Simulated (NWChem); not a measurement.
```
          SMILES  formula  geometry optimised at
-  -------------  -------  ---------------------
A         F[Te]S    HTeSF    PBE-D3(BJ)/def2-SVP
B       N[SiH2]O   SiNH5O          PBE0/def2-SVP
C         C[Se]S   CH4SSe          PBE0/def2-SVP
D  I[Si](Cl)(F)F  SiIClF2          PBE0/def2-SVP
```

**Question.** Rank by lowest singlet excitation energy, lowest first, as NWChem gives it at B3LYP/def2-SVP, full TDDFT; def2 core potentials past Kr. Flexible species stand in one conformer each, which need not be the lowest.

**Answer.** A (2.84 eV), C (4.08 eV), D (5.83 eV), B (7.16 eV)
